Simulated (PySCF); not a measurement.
H6Al2O6, singlet, geometry from GFN2-xTB (such geometries of metal compounds can be far from the true shape); B3LYP/STO-3G (PySCF).

Here is a job for PySCF.
```python
from pyscf import gto, scf, dft

mol = gto.M(
    atom='''
Al    1.356874    0.100698    0.035314
Al   -1.356874   -0.100698   -0.035314
O    -0.090488    1.207432    0.033862
H    -0.161609    2.156435    0.060476
O     2.014878    0.107508    1.550861
H     2.792640    0.150946    2.080345
O     2.305480    0.209761   -1.318683
H     2.279730    0.234294   -2.262263
O     0.090488   -1.207432   -0.033862
H     0.161609   -2.156435   -0.060476
O    -2.305480   -0.209761    1.318683
H    -2.279730   -0.234294    2.262263
O    -2.014878   -0.107508   -1.550861
H    -2.792640   -0.150946   -2.080345
''',
    basis='sto-3g',
    charge=0,
    spin=0,
    verbose=4,
)

mf = dft.RKS(mol)
mf.xc = 'b3lyp'
mf.init_guess = 'atom'
mf.kernel()
mf.analyze()
```

The log (banner, timings and long lists left out):

```
PySCF version 2.14.0

[INPUT] verbose = 4
[INPUT] num. atoms = 14
[INPUT] num. electrons = 80
[INPUT] charge = 0
[INPUT] spin (= nelec alpha-beta = 2S) = 0
[INPUT] symmetry False subgroup None
[INPUT] Mole.unit = angstrom
[INPUT] Symbol           X                Y                Z      unit          X                Y                Z       unit  Magmom
[INPUT]  1 Al     1.356874000000   0.100698000000   0.035314000000 AA    2.564120245543   0.190291641291   0.066733788363 Bohr   0.0
[INPUT]  2 Al    -1.356874000000  -0.100698000000  -0.035314000000 AA   -2.564120245543  -0.190291641291  -0.066733788363 Bohr   0.0
[INPUT]  3 O     -0.090488000000   1.207432000000   0.033862000000 AA   -0.170997537560   2.281715794036   0.063989906030 Bohr   0.0
[INPUT]  4 H     -0.161609000000   2.156435000000   0.060476000000 AA   -0.305396749265   4.075071555426   0.114283077109 Bohr   0.0
[INPUT]  5 O      2.014878000000   0.107508000000   1.550861000000 AA    3.807567594411   0.203160676200   2.930702547269 Bohr   0.0
[INPUT]  6 H      2.792640000000   0.150946000000   2.080345000000 AA    5.277324764505   0.285246599599   3.931282294608 Bohr   0.0
[INPUT]  7 O      2.305480000000   0.209761000000  -1.318683000000 AA    4.356725785662   0.396390841615  -2.491949715120 Bohr   0.0
[INPUT]  8 H      2.279730000000   0.234294000000  -2.262263000000 AA    4.308065337955   0.442751492629  -4.275057491737 Bohr   0.0
[INPUT]  9 O      0.090488000000  -1.207432000000  -0.033862000000 AA    0.170997537560  -2.281715794036  -0.063989906030 Bohr   0.0
[INPUT] 10 H      0.161609000000  -2.156435000000  -0.060476000000 AA    0.305396749265  -4.075071555426  -0.114283077109 Bohr   0.0
[INPUT] 11 O     -2.305480000000  -0.209761000000   1.318683000000 AA   -4.356725785662  -0.396390841615   2.491949715120 Bohr   0.0
[INPUT] 12 H     -2.279730000000  -0.234294000000   2.262263000000 AA   -4.308065337955  -0.442751492629   4.275057491737 Bohr   0.0
[INPUT] 13 O     -2.014878000000  -0.107508000000  -1.550861000000 AA   -3.807567594411  -0.203160676200  -2.930702547269 Bohr   0.0
[INPUT] 14 H     -2.792640000000  -0.150946000000  -2.080345000000 AA   -5.277324764505  -0.285246599599  -3.931282294608 Bohr   0.0

nuclear repulsion = 594.681647297944
number of shells = 34
number of NR pGTOs = 162
number of NR cGTOs = 54
basis = sto-3g
ecp = {}

******** <class 'pyscf.dft.rks.RKS'> ********
method = RKS
initial guess = atom
damping factor = 0
level_shift factor = 0
DIIS = <class 'pyscf.scf.diis.CDIIS'>
diis_start_cycle = 1
diis_space = 8
diis_damp = 0
SCF conv_tol = 1e-09
SCF conv_tol_grad = None
SCF max_cycles = 50
direct_scf = True
direct_scf_tol = 1e-13
XC library pyscf.dft.libxc version 7.1.2
    S. Lehtola, C. Steigemann, M. J. T. Oliveira, and M. A. L. Marques,  SoftwareX 7, 1–5 (2018)
XC functionals = b3lyp
    P. J. Stephens, F. J. Devlin, C. F. Chabalowski, and M. J. Frisch,  J. Phys. Chem. 98, 11623 (1994)
radial grids:
    Treutler-Ahlrichs [JCP 102, 346 (1995); DOI:10.1063/1.469408] (M4) radial grids

becke partition: Becke, JCP 88, 2547 (1988); DOI:10.1063/1.454033
pruning grids: <function nwchem_prune>
grids dens level: 3
symmetrized grids: False
atomic radii adjust function: <function treutler_atomic_radii_adjust>
small_rho_cutoff = 0
Set gradient conv threshold to 3.16228e-05
Initial guess from superposition of atomic densities.
Spherically averaged atomic HF for {'Al', 'H', 'O'}

******** <class 'pyscf.scf.atom_hf.AtomSphAverageRHF'> ********
method = AtomSphAverageRHF
initial guess = minao
damping factor = 0
level_shift factor = 0
DIIS = <class 'pyscf.scf.diis.CDIIS'>
diis_start_cycle = 1
diis_space = 8
diis_damp = 0
SCF conv_tol = 1e-09
SCF conv_tol_grad = None
SCF max_cycles = 50
direct_scf = True
direct_scf_tol = 1e-13
atom = Al
Set gradient conv threshold to 3.16228e-05
Initial guess from minao.
init E= -238.575141485232
cycle= 1 E= -238.685893897757  delta_E= -0.111  |g|=    0  |ddm|= 0.214
cycle= 2 E= -238.686313973982  delta_E= -0.00042  |g|=    0  |ddm|= 0.0241
cycle= 3 E= -238.686313974697  delta_E= -7.14e-10  |g|=    0  |ddm|= 3.14e-05
Extra cycle  E= -238.686313974697  delta_E= 5.68e-14  |g|=    0  |ddm|= 4.18e-08
Atomic HF for atom  Al  converged. SCF energy = -238.686313974697

******** <class 'pyscf.scf.atom_hf.AtomSphAverageRHF'> ********
method = AtomSphAverageRHF
initial guess = minao
damping factor = 0
level_shift factor = 0
DIIS = <class 'pyscf.scf.diis.CDIIS'>
diis_start_cycle = 1
diis_space = 8
diis_damp = 0
SCF conv_tol = 1e-09
SCF conv_tol_grad = None
SCF max_cycles = 50
direct_scf = True
direct_scf_tol = 1e-13
atom = O
Set gradient conv threshold to 3.16228e-05
Initial guess from minao.
init E= -73.1764948007123
cycle= 1 E= -73.2331923193787  delta_E= -0.0567  |g|=    0  |ddm|= 0.0752
cycle= 2 E= -73.2331923193787  delta_E=    0  |g|=    0  |ddm|= 9.02e-16
Extra cycle  E= -73.2331923193787  delta_E=    0  |g|=    0  |ddm|=    0
Atomic HF for atom  O  converged. SCF energy = -73.2331923193787

******** 1 electron system ********
Atomic HF for atom  H  converged. SCF energy = -0.466581849557275

tot grids = 181704
init E= -927.402905685573
  HOMO = -0.184137681566749  LUMO = 0.210057391387012  gap/eV = 10.72659
cycle= 1 E= -927.60271611405  delta_E= -0.2  |g|= 0.894  |ddm|= 5.37
  HOMO = 0.061363940987967  LUMO = 0.250304663500781  gap/eV = 5.14134
cycle= 2 E= -927.665086036859  delta_E= -0.0624  |g|= 0.802  |ddm|= 2.38
  HOMO = -0.0720751397063207  LUMO = 0.241689273615006  gap/eV = 8.53796
cycle= 3 E= -927.861375642374  delta_E= -0.196  |g|= 0.0975  |ddm|= 1.22
  HOMO = -0.0690754051781205  LUMO = 0.22889024454974  gap/eV = 8.10806
cycle= 4 E= -927.864342720355  delta_E= -0.00297  |g|= 0.0204  |ddm|= 0.167
  HOMO = -0.0709180290230898  LUMO = 0.229150909227874  gap/eV = 8.16529
cycle= 5 E= -927.86446803333  delta_E= -0.000125  |g|= 0.00273  |ddm|= 0.03
  HOMO = -0.0705143253677103  LUMO = 0.229614126488699  gap/eV = 8.16691
cycle= 6 E= -927.864470576522  delta_E= -2.54e-06  |g|= 0.000814  |ddm|= 0.00541
  HOMO = -0.0705041258455338  LUMO = 0.229659247085179  gap/eV = 8.16786
cycle= 7 E= -927.864470788835  delta_E= -2.12e-07  |g|= 0.000203  |ddm|= 0.00157
  HOMO = -0.0705196946406592  LUMO = 0.229644793844783  gap/eV = 8.16789
cycle= 8 E= -927.864470802469  delta_E= -1.36e-08  |g|= 1.68e-05  |ddm|= 0.000327
  HOMO = -0.0705164522542134  LUMO = 0.229644026972429  gap/eV = 8.16778
cycle= 9 E= -927.864470802567  delta_E= -9.8e-11  |g|= 3.54e-07  |ddm|= 2.87e-05
  HOMO = -0.0705163605138788  LUMO = 0.229644035855061  gap/eV = 8.16778
Extra cycle  E= -927.864470802569  delta_E= -2.05e-12  |g|= 2.45e-07  |ddm|= 1.04e-06
converged SCF energy = -927.864470802569
**** SCF Summaries ****
Total Energy =                        -927.864470802568690
Nuclear Repulsion Energy =             594.681647297943641
One-electron Energy =                -2482.595770231445385
Two-electron Energy =                  960.049652130933055
Two-electron Coulomb Energy =         1052.403688080501070
DFT Exchange-Correlation Energy =      -92.354035949568072
HOMO-LUMO gap [eV] =                     8.167780413511416
**** MO energy ****
MO #1   energy= -55.3899446884529  occ= 2
MO #2   energy= -55.3898634658698  occ= 2
MO #3   energy= -18.8307383368074  occ= 2
MO #4   energy= -18.8303352176766  occ= 2
MO #5   energy= -18.6871698534521  occ= 2
MO #6   energy= -18.6871474376878  occ= 2
MO #7   energy= -18.6852809604377  occ= 2
MO #8   energy= -18.6852551293543  occ= 2
MO #9   energy= -3.93285142361914  occ= 2
MO #10  energy= -3.93199613665649  occ= 2
MO #11  energy= -2.4228029285557   occ= 2
MO #12  energy= -2.42107364531181  occ= 2
MO #13  energy= -2.42034272577426  occ= 2
MO #14  energy= -2.42019260135869  occ= 2
MO #15  energy= -2.41966639718177  occ= 2
MO #16  energy= -2.41838004994144  occ= 2
MO #17  energy= -0.929493116554475 occ= 2
MO #18  energy= -0.906542702527884 occ= 2
MO #19  energy= -0.821386446623226 occ= 2
MO #20  energy= -0.819758454395662 occ= 2
MO #21  energy= -0.811664723716642 occ= 2
MO #22  energy= -0.811382693226623 occ= 2
MO #23  energy= -0.493889085334    occ= 2
MO #24  energy= -0.399523672264094 occ= 2
MO #25  energy= -0.385491874653218 occ= 2
MO #26  energy= -0.368120627020638 occ= 2
MO #27  energy= -0.341951480070172 occ= 2
MO #28  energy= -0.334762931916795 occ= 2
MO #29  energy= -0.27322612937217  occ= 2
MO #30  energy= -0.270195620168038 occ= 2
MO #31  energy= -0.199124240541286 occ= 2
MO #32  energy= -0.173869429854023 occ= 2
MO #33  energy= -0.107223038774395 occ= 2
MO #34  energy= -0.0965020411192644 occ= 2
MO #35  energy= -0.0938846511862956 occ= 2
MO #36  energy= -0.0898853587675258 occ= 2
MO #37  energy= -0.0884411647874673 occ= 2
MO #38  energy= -0.0838133836635035 occ= 2
MO #39  energy= -0.0711357877883497 occ= 2
MO #40  energy= -0.0705163605138788 occ= 2
MO #41  energy= 0.229644035855061  occ= 0
MO #42  energy= 0.309572511762561  occ= 0
MO #43  energy= 0.346418240378653  occ= 0
MO #44  energy= 0.346488861272683  occ= 0
MO #45  energy= 0.419892754237161  occ= 0
MO #46  energy= 0.431162290392386  occ= 0
MO #47  energy= 0.441503359386295  occ= 0
MO #48  energy= 0.449884917409161  occ= 0
 ** Mulliken pop on meta-lowdin orthogonal AOs  **
 ** Mulliken pop  **
 ** Mulliken atomic charges  **
charge of    0Al =      0.72920
charge of    1Al =      0.72920
charge of    2O =     -0.31475
charge of    3H =      0.16077
charge of    4O =     -0.40959
charge of    5H =      0.12394
charge of    6O =     -0.40846
charge of    7H =      0.11889
charge of    8O =     -0.31475
charge of    9H =      0.16077
charge of   10O =     -0.40846
charge of   11H =      0.11889
charge of   12O =     -0.40959
charge of   13H =      0.12394
Dipole moment(X, Y, Z, Debye): -0.00000, -0.00000,  0.00000
```
